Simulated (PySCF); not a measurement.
C2H6F3GeN.
Bonds: N1–Ge2, Ge2–C3, C3–C4, C4–F5, C4–F6, C4–F7. Hydrogens: H8, H9 on N1; H10, H11 on Ge2; H12, H13 on C3.

All values: PBE0/pcSseg-1 and PBE0/def2-SVPD (PySCF, non-relativistic), on one gas-phase PBE0-D3(BJ)/def2-SVP geometry that isn't relaxed in the solvent. The solvent is an IEF-PCM continuum (van der Waals radii × 1.2). The model holds no explicit solvent molecules, cavitation or dispersion. Spin–orbit coupling is left out although an atom past zinc is present.

Gas phase at PBE0/pcSseg-1: HOMO -7.47 eV, LUMO 0.73 eV, dipole 1.75 D.

Problem. What does the continuum do to the energy, the frontier levels and the dipole at PBE0/pcSseg-1 in chloroform and acetonitrile?

Solution. 
```csv
solvent,ε,E(solvent) − E(gas) (kcal/mol),polarisation term (kcal/mol),distortion of the solute (kcal/mol),HOMO (eV),LUMO (eV),dipole (D)
chloroform,4.711,-3.88,-4.19,0.31,-7.36,0.99,2.06
acetonitrile,35.69,-5.40,-6.02,0.62,-7.34,1.07,2.19
```

The first energy column is the sum of the next two and covers electrostatics alone. From chloroform to acetonitrile the lowering changes by a factor 1.39, Onsager's factor (ε − 1)/(2ε + 1) by 1.35 and ε itself by 7.6.

Problem. Which radius a makes the point-dipole formula ΔE = −[(ε − 1)/(2ε + 1)]·μ²/a³ give the value in acetonitrile, with the gas-phase dipole?

Solution. μ = 0.690 au and |ΔE| = 0.00861 Eh give a = 1.58 Å; the farthest nucleus lies 2.89 Å from the centroid of the nuclei, so such a sphere wouldn't even hold the nuclei. The formula assumes a rigid point dipole at the centre of a sphere.

Problem. Which ESP-fitted charges (PBE0/pcSseg-1) respond most in acetonitrile (means over atoms taken as equivalent)?

Solution. 
```json
{"atoms": "N1", "environment": "nitrogen bonded to Ge and 2 H", "gas (e)": "-1.019", "solvent (e)": "-1.122", "change": "-0.103"}
{"atoms": "C3", "environment": "sp3 carbon bound to germanium", "gas (e)": "-0.758", "solvent (e)": "-0.702", "change": "+0.056"}
{"atoms": "H8/H9", "environment": "N–H hydrogen", "gas (e)": "+0.388", "solvent (e)": "+0.425", "change": "+0.037"}
{"atoms": "Ge2", "environment": "germanium bonded to C, N and 2 H", "gas (e)": "+0.711", "solvent (e)": "+0.742", "change": "+0.031"}
{"atoms": "H10/H11", "environment": "Ge–H hydrogen", "gas (e)": "-0.103", "solvent (e)": "-0.112", "change": "-0.009"}
{"atoms": "F5/F6/F7", "environment": "fluorine of a CF3 group", "gas (e)": "-0.237", "solvent (e)": "-0.247", "change": "-0.010"}
{"atoms": "C4", "environment": "CF3 carbon", "gas (e)": "+0.788", "solvent (e)": "+0.779", "change": "-0.009"}
{"atoms": "H12/H13", "environment": "methylene hydrogen", "gas (e)": "+0.210", "solvent (e)": "+0.209", "change": "-0.001"}
```

Problem. Which Mayer bond orders change most in acetonitrile?

Solution. 
| bond | length (Å) | gas | solvent | change |
| --- | --- | --- | --- | --- |
| N1–Ge2 | 1.832 | 1.010 | 0.999 | -0.011 |
| Ge2–C3 | 1.984 | 0.823 | 0.834 | +0.011 |
| C4–F6 | 1.339 | 1.010 | 1.000 | -0.010 |
| C3–H12 | 1.100 | 0.924 | 0.916 | -0.008 |
| C3–H13 | 1.100 | 0.924 | 0.916 | -0.008 |
| C4–F5 | 1.341 | 0.989 | 0.982 | -0.007 |
| C3–C4 | 1.498 | 1.032 | 1.038 | +0.006 |
| N1–H8 | 1.017 | 0.940 | 0.934 | -0.006 |

Problem. How do the nuclear quadrupole coupling constants eQVzz/h respond in acetonitrile?

Solution. 
```
    nucleus  Q (barn)  gas (MHz)  solvent (MHz)  η gas  η solvent
  14N at N1   0.02044      -4.55          -4.39   0.13       0.11
73Ge at Ge2    -0.196      24.42          23.30   0.80       0.83
```

Gas phase at PBE0/def2-SVPD: HOMO -7.57 eV, LUMO 0.14 eV, dipole 1.85 D.

Problem. What does the continuum do to the energy, the frontier levels and the dipole at PBE0/def2-SVPD in acetonitrile?

Solution. 
```tsv
solvent	ε	E(solvent) − E(gas) (kcal/mol)	polarisation term (kcal/mol)	distortion of the solute (kcal/mol)	HOMO (eV)	LUMO (eV)	dipole (D)
acetonitrile	35.69	-5.41	-6.25	0.84	-7.43	0.42	2.37
```

Problem. How does the static polarisability (PBE0/def2-SVPD, frozen core, with the continuum's full static response) change?

Solution. 
| medium | isotropic (au) | principal values (au) | ⟨r²⟩ of the electrons (bohr²) |
| --- | --- | --- | --- |
| gas | 65.9 | 60.3, 64.0, 73.4 | 1188.9 |
| acetonitrile | 86.6 | 81.9, 84.2, 93.6 | 1189.9 |

The isotropic value in acetonitrile is 1.31 times the gas-phase one; no cavity-field correction is applied. ⟨r²⟩ is taken about the centre of nuclear charge.

Shape of the structure used: `[NH2:1][GeH2:2][CH2:3][C:4]([F:5])([F:6])[F:7]`: N1–Ge2–C3–C4 53°, Ge2–C3–C4–F5 57°, H–N1–Ge2–C3 66°, H–N1–Ge2–C3 -58°.

Wall-clock times with 13 atoms in the input: PBE0/pcSseg-1 NMR shielding (3 runs), 20 to 27 s each; TDDFT PBE0/def2-SVPD (2 runs), 35 to 97 s each. They ran on one thread of Arm Neoverse V1. Each time covers all that its run computed. The hosts were shared with other jobs.
